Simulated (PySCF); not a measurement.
Can point charges reproduce the dipole moment of `[H]/N=C(/CCS[SiH3])N=C`?

Coordinates (GFN2-xTB, Å) and charges (e) from the PBE0/pcSseg-1 density (PySCF):

```json
{"atom": "C1", "x": "-3.193", "y": "0.019", "z": "0.257", "Mulliken": "+0.0375", "IAO": "-0.0956", "Hirshfeld": "+0.0357", "ESP-fitted": "+0.1167"}
{"atom": "N2", "x": "-2.004", "y": "-0.261", "z": "0.514", "Mulliken": "-0.3976", "IAO": "-0.2242", "Hirshfeld": "-0.1085", "ESP-fitted": "-0.5095"}
{"atom": "C3", "x": "-0.848", "y": "-0.017", "z": "-0.168", "Mulliken": "+0.2974", "IAO": "+0.2817", "Hirshfeld": "+0.1395", "ESP-fitted": "+0.6035"}
{"atom": "N4", "x": "-0.161", "y": "1.042", "z": "-0.064", "Mulliken": "-0.4436", "IAO": "-0.4915", "Hirshfeld": "-0.1980", "ESP-fitted": "-0.6835"}
{"atom": "C5", "x": "-0.338", "y": "-1.189", "z": "-0.960", "Mulliken": "-0.1739", "IAO": "-0.2823", "Hirshfeld": "-0.0774", "ESP-fitted": "-0.1034"}
{"atom": "C6", "x": "0.998", "y": "-0.912", "z": "-1.630", "Mulliken": "-0.3154", "IAO": "-0.3269", "Hirshfeld": "-0.0701", "ESP-fitted": "-0.2209"}
{"atom": "S7", "x": "2.389", "y": "-0.959", "z": "-0.453", "Mulliken": "-0.3026", "IAO": "-0.2076", "Hirshfeld": "-0.1140", "ESP-fitted": "-0.3174"}
{"atom": "Si8", "x": "2.482", "y": "1.059", "z": "0.292", "Mulliken": "+0.5145", "IAO": "+0.5609", "Hirshfeld": "+0.2546", "ESP-fitted": "+0.3390"}
{"atom": "H9", "x": "-3.527", "y": "0.510", "z": "-0.660", "Mulliken": "+0.1106", "IAO": "+0.1260", "Hirshfeld": "+0.0562", "ESP-fitted": "+0.0757"}
{"atom": "H10", "x": "-3.953", "y": "-0.242", "z": "0.983", "Mulliken": "+0.1367", "IAO": "+0.1645", "Hirshfeld": "+0.0644", "ESP-fitted": "+0.1087"}
{"atom": "H11", "x": "-0.582", "y": "1.777", "z": "0.498", "Mulliken": "+0.1727", "IAO": "+0.2504", "Hirshfeld": "+0.1082", "ESP-fitted": "+0.3575"}
{"atom": "H12", "x": "-1.091", "y": "-1.439", "z": "-1.716", "Mulliken": "+0.1377", "IAO": "+0.1478", "Hirshfeld": "+0.0455", "ESP-fitted": "+0.0702"}
{"atom": "H13", "x": "-0.245", "y": "-2.047", "z": "-0.290", "Mulliken": "+0.1650", "IAO": "+0.1709", "Hirshfeld": "+0.0459", "ESP-fitted": "+0.1062"}
{"atom": "H14", "x": "1.213", "y": "-1.691", "z": "-2.361", "Mulliken": "+0.1594", "IAO": "+0.1614", "Hirshfeld": "+0.0465", "ESP-fitted": "+0.1617"}
{"atom": "H15", "x": "0.993", "y": "0.059", "z": "-2.120", "Mulliken": "+0.1664", "IAO": "+0.1573", "Hirshfeld": "+0.0376", "ESP-fitted": "+0.1135"}
{"atom": "H16", "x": "3.917", "y": "1.152", "z": "0.579", "Mulliken": "-0.0970", "IAO": "-0.1462", "Hirshfeld": "-0.0995", "ESP-fitted": "-0.1016"}
{"atom": "H17", "x": "1.778", "y": "1.182", "z": "1.558", "Mulliken": "-0.0947", "IAO": "-0.1314", "Hirshfeld": "-0.0867", "ESP-fitted": "-0.0543"}
{"atom": "H18", "x": "2.165", "y": "1.962", "z": "-0.798", "Mulliken": "-0.0734", "IAO": "-0.1152", "Hirshfeld": "-0.0799", "ESP-fitted": "-0.0620"}
```

Q: What dipole does each set of charges give (1 e·Å = 4.803 D), and what does the density give?

A: The full density gives (-5.70, 0.74, -1.00) D, 5.84 D in size; dipole vectors point from the negative to the positive end.

```
    scheme     μx     μy     μz  size (D)  share of the full size (%)  angle to the full dipole (°)
  Mulliken  -3.72   0.64  -1.24      3.98                          68                             9
       IAO  -4.26   0.29  -0.51      4.30                          74                             5
 Hirshfeld  -4.16  -0.24  -0.35      4.18                          72                            12
ESP-fitted  -5.68   0.77  -1.06      5.83                         100                             1
```

Q: Which set comes closest?

A: Length of the difference vector: ESP-fitted 0.06 D, IAO 1.59 D, Hirshfeld 1.94 D, Mulliken 2.00 D. Closest: ESP-fitted. The schemes that divide the density aren't constrained to reproduce the dipole.

Q: What is left for the Hirshfeld atoms' own dipoles?

A: The shares of the density sum to the whole, so what Σ q r misses lies in dipoles about the nuclei. The atomic dipoles sum to (-5.70, 0.74, -1.00) − (-4.16, -0.24, -0.35) = (-1.54, 0.98, -0.65) D, 1.94 D in size.

Q: With the origin at the mean of the coordinates, (0.000, 0.000, -0.363) Å, which are the largest single terms, by size, of the Hirshfeld dipole along the direction of the full one?

A: Si8 -2.94, H16 +1.84, S7 +1.34, H10 +1.11, H9 +0.96 D; all 18 atoms together +4.10 D. The single terms depend on the origin, their sum doesn't.

Q: Give the size of the full dipole in other units.

A: 5.84 D = 2.296 au = 1.215 e·Å = 19.47 × 10⁻³⁰ C·m.

Geometry: GFN2-xTB, one conformer, isolated molecule.

Conformer computed: `[H]/[N:4]=[C:3](\[N:2]=[CH2:1])[CH2:5][CH2:6][S:7][SiH3:8]`: C1–N2–C3–N4 87°, N2–C3–C5–C6 -176°, C3–C5–C6–S7 76°, C5–C6–S7–Si8 -88°.

Cost: the PBE0/pcSseg-1 NMR shielding run behind this (18 atoms in its input) took 34 s on one thread of Intel Xeon Platinum 8488C, with a peak memory of 0.97 GiB. The host was shared with other jobs.
